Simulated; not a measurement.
Reactions of `C[SiH]1CS1`.

Calculated with an electronic-structure code (gas phase, PBE0-D4/def2-TZVP geometries, no zero-point term in ΔE). CCSD(T)/CBS adds triple-zeta CCSD(T) − MP2 to the extrapolated MP2 energy (def2 sets, frozen cores). This one scheme is used for every species, atoms too. DFT in def2-TZVPP. Open shells (•) are unrestricted, without spin–orbit coupling. Spin–orbit coupling would lower the free atoms: a little for C, S, Si. Elements past krypton have def2 core potentials. For I outer-core shells are correlated without core-valence functions, so the limit isn't a true one: a few kJ/mol of doubt a bond, and 10 to 20 or more in all where bonds break to atoms. Each species was taken in one conformer, which may not be the lowest.

```
                                                                            reaction  HF/CBS(def2) (kJ/mol)  r2SCAN-D4 (kJ/mol)
                                                        `C[SiH]1CS1` → `C1CS[SiH2]1`                      6                  23
                                            `C[SiH]1CS1` + HCl → `Cl[SiH]1CS1` + CH₄                   -102                 -99
                                              `C[SiH]1CS1` + HI → `I[SiH]1CS1` + CH₄                    -84                 -88
`C[SiH]1CS1` + `O[Si@@H](Cl)[Si@@H](O)Cl` → `CO[Si@H](Cl)[Si@H](O)Cl` + `C1[SiH2]S1`                     87                 102
                                             `C[SiH]1CS1` + NH₃ → `N[SiH]1CS1` + CH₄                    -70                 -60
                             `C[SiH]1CS1` + `N[SiH2]N` → `C[SiH](N)N` + `C1[SiH2]S1`                      5                   3
                                     `C[SiH]1CS1` → `C1[SiH2]S1` + `[CH2]` (triplet)                    334                 465
                                               `C[SiH]1CS1` → 2 C• + 6 H• + S• + Si•                   2679                3634
                                                            `C[SiH]1CS1` → `CC[Si]S`                     57                  77
                                                       `C[SiH]1CS1` → `[SiH3]/C=C\S`                    106                 131
```

Q: Give the CCSD(T)/CBS values in the same order. (Estimate.)

A: the program gave: 14, -95, -90, 102, -59, 3, 485, 3614, 63, 125 kJ/mol.

Largest T1 diagnostic: 0.013, for `CC[Si]S`.

Wall times of runs on species here (2 to 13 atoms): PBE0-D4/def2-TZVPP single point (17 runs), 0.2 to 8.5 s each on 2 to 4 threads, plus one NVIDIA H100 GPU for 2 of the runs; r2SCAN-D4/def2-TZVPP single point (17 runs), 0.6 to 14 s each on 2 to 4 threads, plus one NVIDIA H100 GPU for 2 of the runs; PBE0-D4/def2-TZVP relaxation (17 runs), 0.65 to 85 s each on 2 to 4 threads, plus one NVIDIA H100 GPU for 2 of the runs; PBE0-D4/def2-TZVP vibrational analysis (15 runs), 1.5 s to 6.8 min each on 2 to 4 threads. They ran on various AMD EPYC and Arm Neoverse processors (where recorded). Some hosts and some GPUs were shared, and the program was a development build.
